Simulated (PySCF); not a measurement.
## A small calculation by hand: chemical shift, span and skew from a shielding tensor

Ga(H)2(Cl)(MeCN) (C₂H₅ClGaN), SMILES CC#N.[Cl][GaH2] (of its parts, which are bonded in the computed structure), neutral, multiplicity 1. Atoms are numbered in the order given.

```xyz
10

Ga     0.7234     0.9434     0.0000
H      1.4150     1.1033     1.4074
H      1.4150     1.1033    -1.4074
Cl    -1.4337     1.4489     0.0000
C     -0.4187    -3.6625     0.0000
C      0.0543    -2.2919     0.0000
N      0.4198    -1.1855     0.0000
H     -1.5270    -3.6733     0.0000
H     -0.0540    -4.1924    -0.9021
H     -0.0540    -4.1924     0.9021
```
Charge 0, spin multiplicity 1.

Geometry: PBE-D3(BJ)/def2-SVP. The structure was generated by enumeration; whether it is a known compound was not checked.

GIAO shieldings from PBE/pcSseg-1 (PySCF), non-relativistic, no solvent. The symmetric part of the tensor of N7 has the principal values -151.1, -142.5, 320.3 ppm. The same nucleus in NH3 has σ = 267.0 ppm at this level (PySCF, at its B3LYP-D3(BJ)/def2-TZVP geometry). Without spin–orbit terms, shifts of atoms bonded to Cl or Br come out too high.

Work out the isotropic shielding, the ¹⁵N shift against NH3, the span and the skew.


σ(iso) = (σ11 + σ22 + σ33)/3 = 8.9 ppm. δ = σ(ref) − σ(iso) = 267.0 − (8.9) = 258.1 ppm.
Span Ω = σ33 − σ11 = 471.4 ppm. Skew κ = 3(σ(iso) − σ22)/Ω = 0.96. Tumbling in solution averages the tensor to δ; in a static solid the shielding alone would spread this spin-1/2 line over Ω.
